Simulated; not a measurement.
Consider the ligand exchange at the Si–C bond: `O[SiH2]/C=[CH]\[GeH2][OH]` + CH₃NH₂ → `CN[SiH2]O` + `C=[CH][GeH2][OH]`.

Calculated with an electronic-structure code (gas phase, PBE0-D4/def2-TZVP geometries, no zero-point term in ΔE). CCSD(T)/CBS is the MP2 limit (def2-TZVPP, def2-QZVPP) plus CCSD(T) − MP2 in def2-TZVPP, frozen cores. DFT in def2-TZVPP. B3LYP here is the variant with VWN-RPA as its local correlation; programs differ in this. For Ge outer-core shells are correlated without core-valence functions, which leaves a few kJ/mol of doubt a bond. Scalar relativity is left out up to krypton. Each species was taken in one conformer, which may not be the lowest.

`O[SiH2]/C=[CH]\[GeH2][OH]`:

```xyz
14

O    -1.171   -1.186    0.868
Si    0.007   -2.084    0.130
C     0.980   -0.888   -0.892
C     0.818    0.436   -0.858
Ge   -0.404    1.504    0.214
O     0.176    3.133   -0.269
H    -1.397   -1.391    1.775
H     0.853   -2.754    1.157
H    -0.590   -3.141   -0.731
H     1.730   -1.295   -1.572
H     1.436    1.064   -1.501
H    -1.887    1.391   -0.176
H    -0.215    1.366    1.737
H    -0.337    3.845    0.119
```

CH₃NH₂:

Z-matrix (Å, degrees):
```
C
N 1 1.453
H 1 1.092 2 109.4
H 1 1.100 2 115.4 3 -121.6
H 1 1.092 2 109.4 3 116.8
H 2 1.012 1 110.6 3 62.6
H 2 1.012 1 110.6 3 -179.3
```

`CN[SiH2]O`:

```xyz
11

C    -1.277   -0.521    0.758
N    -0.692    0.369   -0.220
Si    0.876    0.230   -0.874
O     2.135    0.854   -0.005
H    -1.203   -0.146    1.786
H    -0.764   -1.485    0.722
H    -2.333   -0.711    0.543
H    -1.171    1.253   -0.301
H     0.909    1.009   -2.131
H     1.101   -1.230   -1.054
H     2.418    0.377    0.777
```

`C=[CH][GeH2][OH]`:

```xyz
10

C     0.647   -0.124   -1.524
C    -0.508   -0.237   -0.880
Ge   -0.677    0.223    0.995
O     0.954    0.544    1.646
H     0.749   -0.385   -2.574
H     1.541    0.240   -1.026
H    -1.384   -0.600   -1.414
H    -1.336   -0.932    1.782
H    -1.442    1.535    1.219
H     1.458   -0.263    1.775
```

Task: Is it downhill or uphill in electronic energy at CCSD(T)/CBS, and by how much? (An estimate is asked.)

Result: the program gave: Downhill: ΔE = -14.9 kcal/mol.

Task: What do these levels give: PBE0-D4, ωB97X-V, B2PLYP, r2SCAN, PBE0, B3LYP, MP2/def2-TZVPP, CCSD/def2-TZVPP, CCSD(T)/def2-TZVPP, MP2/def2-QZVPP, SCS-MP2/def2-QZVPP, HF/CBS(def2)? (An estimate is asked.)

Result: the program gave: PBE0-D4 -14.1, ωB97X-V -15.0, B2PLYP -16.1, r2SCAN -14.8, PBE0 -14.9, B3LYP -16.3, MP2/def2-TZVPP -15.6, CCSD/def2-TZVPP -15.6, CCSD(T)/def2-TZVPP -15.2, MP2/def2-QZVPP -15.5, SCS-MP2/def2-QZVPP -15.8, HF/CBS(def2) -18.0 kcal/mol.

Largest T1 diagnostic among the species: 0.012.

In def2-TZVPP, CCSD(T) changes the Hartree–Fock value by +2.6 kcal/mol (the triples alone add +0.4 kcal/mol) and MP2 changes it by +2.2 kcal/mol. The D4 term adds +1.6 kcal/mol with B3LYP and +0.9 kcal/mol with PBE0; it sums over pairs of atoms, weighted by their polarisabilities, and B3LYP, whose exchange is more repulsive, gets the larger term.

Wall times of runs on species here (7 to 14 atoms): PBE0-D4/def2-TZVPP single point (4 runs), 1.1 to 2.9 s each on 2 to 4 threads, plus one NVIDIA H100 GPU for one of the runs; wB97X-V/def2-TZVPP single point (4 runs), 2.6 to 9 s each on 2 to 4 threads, plus one NVIDIA H100 GPU for one of the runs; MP2/def2-QZVPP single point (4 runs), 4.9 to 23 s each on 2 to 4 threads, plus one NVIDIA H100 GPU for one of the runs; PBE0-D4/def2-TZVP relaxation (4 runs), 4.4 to 34 s each on 2 to 4 threads, plus one NVIDIA H100 GPU for one of the runs; CCSD(T)/def2-TZVPP single point (4 runs), 6 s to 5.7 min each on 2 to 4 threads, plus one NVIDIA H100 GPU for one of the runs; PBE0-D4/def2-TZVP vibrational analysis (2 runs), 25 s to 2.4 min each on 2 threads. They ran on AMD EPYC 7R13 or Arm Neoverse V2 (where recorded). Some hosts and some GPUs were shared, and the program was a development build.
